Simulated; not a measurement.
Reactions of CH6GaN (`[CH3][GaH][NH2]`).

Calculated with an electronic-structure code (gas phase, PBE0-D4/def2-TZVP geometries, no zero-point term in ΔE). CCSD(T)/CBS adds triple-zeta CCSD(T) − MP2 to the extrapolated MP2 energy (def2 sets, frozen cores). This one scheme is used for every species, atoms too. Functionals use def2-TZVPP. No spin–orbit coupling; open shells (•) take unrestricted orbitals. Spin–orbit coupling would lower the free atoms: a little for C; clearly for Ga. For Ga, Ge, Se outer-core shells are correlated without core-valence functions, so the limit isn't a true one: a few kJ/mol of doubt a bond, and 10 to 20 or more in all where bonds break to atoms. Scalar relativity is left out up to krypton. One conformer a species, not always the lowest.

```
                                                                     reaction  ωB97M-V (eV)  CCSD(T)/CBS(def2) (eV)
                        `[CH3][GaH][NH2]` → `[CH2]` (triplet) + `[NH2][GaH2]`          4.87                    4.90
                                     `[CH3][GaH][NH2]` → C• + Ga• + 6 H• + N•         30.30                   30.43
                `[CH3][GaH][NH2]` + `O[SiH2]O` → `[NH2][GaH][O][SiH2]O` + CH₄         -1.00                   -0.99
                         `[CH3][GaH][NH2]` + `C=N` → `N=[CH][GaH][NH2]` + CH₄          0.00                    0.02
                           `[CH3][GaH][NH2]` + H₂Se → `[NH2][GaH][SeH]` + CH₄         -1.24                   -1.25
                          `[CH3][GaH][NH2]` + `OCF` → `[CH3][GaH][O]CF` + NH₃         -0.27                   -0.23
                                 `[CH3][GaH][NH2]` + H₂ → `[CH3][GaH2]` + NH₃          0.34                    0.43
                            `[CH3][GaH][NH2]` + NH₃ → `[NH2][GaH][NH2]` + CH₄         -0.51                   -0.53
`[CH3][GaH][NH2]` + `[SiH3][NH][GeH3]` → `C[N]([SiH3])[GeH3]` + `[NH2][GaH2]`          0.75                    0.80
                                 `[CH3][GaH][NH2]` → `[CH3]`• + `[NH2][GaH]`•          3.54                    3.67
```

Largest T1 diagnostic: 0.016, for `[NH2][GaH]`•.

Wall-clock times of runs on species here (2 to 13 atoms): PBE0-D4/def2-TZVPP single point (20 runs), 0.05 to 20 s each on 2 to 4 threads; wB97M-V/def2-TZVPP single point (20 runs), 0.15 to 39 s each on 2 to 4 threads; CCSD(T)/def2-TZVPP single point (20 runs), 0.1 s to 8.2 min each on 2 to 4 threads, plus one NVIDIA H100 GPU for 3 of the runs; PBE0-D4/def2-TZVP vibrational analysis (18 runs), 0.15 s to 9.5 min each on 2 to 4 threads, plus one NVIDIA H100 GPU for one of the runs. They ran on various AMD EPYC and Arm Neoverse processors (where recorded). Some hosts and some GPUs were shared with other jobs. The program was a development build.
